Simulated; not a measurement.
Harmonic frequencies (cm⁻¹) at PBE0-D4/def2-TZVP from the program: 71, 122, 363, 419, 468, 588, 653, 662, 675, 839, 992, 1202, 1433, 1941, 1972, 2136, 3188, 3280.

Question: Which molecule is it?
A. `C=C=[N][SbH2]`
B. `O[SiH]([AlH2])S`
C. `N[AsH][TeH]`
D. `Cl[SiH]1CN1`

Answer: A.

Wall-clock times of runs on species here: PBE0-D4/def2-TZVP vibrational analysis (4 runs), 1.8 to 2.3 min each. They ran on 2 threads of various Arm Neoverse and Intel Xeon processors. Shared hosts; development build.
